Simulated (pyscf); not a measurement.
**Hydrogen shift: •HN–NH₂ (SMILES [NH]N) → •HN–NH₂ (SMILES [NH]N)**

Gas phase, doublet surface, charge 0. Bonds broken: N2–H4. Bonds formed: N1–H4. Single points on ωB97X-D3(BJ)/def2-SVP structures (PySCF, gas phase). Correlated levels are frozen-core, on RHF or UHF. ΔMP2 is the change of the MP2 total energy from the triple- to the quadruple-zeta basis.

Transition state (Å):

```xyz
5

N      0.1609     0.9490    -0.2344
N      0.6548    -0.3028    -0.7394
H      0.2938     0.8447     0.7817
H     -0.5108    -0.0599    -0.4360
H      0.5783    -0.1750    -1.7586
```

One imaginary mode, 2057i cm⁻¹; descent along it reached the two sides named.

```tsv
bond	change	reactant side (Å)	saddle	product side
N2–H4	breaks	1.019	1.229	2.060
N1–H4	forms	2.060	1.229	1.019
```

Electronic energies relative to the reactant's lowest minimum found (eV):

```tsv
level	barrier	reaction energy	reverse barrier
ωB97X-D3(BJ)/def2-TZVP	2.24	0.00	2.24
PBE/def2-TZVP	2.09	0.00	2.09
r²SCAN/def2-TZVP	2.17	0.00	2.17
B3LYP-D3(BJ)/def2-TZVP	2.26	0.00	2.26
PBE0-D3(BJ)/def2-TZVP	2.22	0.00	2.22
M06-2X/def2-TZVP	2.21	0.00	2.21
ωB97M-D3(BJ)/def2-TZVP	2.21	0.00	2.21
HF/def2-TZVP	2.58	0.00	2.58
MP2/def2-QZVPP	2.21	0.00	2.21
CCSD/def2-TZVPP	2.21	0.00	2.21
CCSD(T)/def2-TZVPP	2.14	0.00	2.14
CCSD(T)/def2-TZVPP + ΔMP2(QZVPP)	2.16	0.00	2.16
```

With CCSD(T)/def2-TZVPP + ΔMP2(QZVPP) energies and thermal terms (ideal gas, 1 atm, RRHO with modes under 100 cm⁻¹ raised to 100, one conformer, R ln 2 for rigid chiral ones), in eV:

| T (K) | ΔH‡ | ΔG‡ | ΔH | ΔG |
|---|---|---|---|---|
| 298 | 2.02 | 2.03 | 0.00 | 0.00 |
| 600 | 2.00 | 2.04 | 0.00 | 0.00 |
| 900 | 1.99 | 2.07 | 0.00 | 0.00 |
| 1200 | 1.97 | 2.09 | 0.00 | 0.00 |

One saddle was located; it need not be the lowest between these sides. The CCSD(T) − MP2 part came from the unnamed code, without density fitting, on the same reference.
